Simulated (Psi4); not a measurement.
F₂In, doublet, geometry from GFN2-xTB (such geometries of metal compounds can be far from the true shape) (the spin is typed, not shown lowest) (all electrons, no relativity).

Input for Psi4:
```
memory 2 GB

molecule mol {
0 2
In    0.215837    0.085784    0.066130
F    -0.771757    1.209385   -1.450562
F    -0.403356   -1.676431    1.090519
}

set {
  basis sto-3g
  reference uks
  scf_type pk
  puream true
  d_convergence 1e-8
  dft_radial_points 99
  dft_spherical_points 590
}

energy('revpbe')
print_variables()
```

Problem. Predict the number of basis functions from REVPBE/STO-3G in Psi4.

Solution. 37

Problem. Estimate the dipole moment that REVPBE/STO-3G returns for this input.

Solution. 0.10 D

Problem. What nuclear repulsion energy does REVPBE/STO-3G give?

Solution. 230.1899 Eh

Problem. What total energy does REVPBE/STO-3G give?

Solution. -11762.389057 Ry

These values belong to the state on which the SCF converged, which isn't shown to be the lowest.
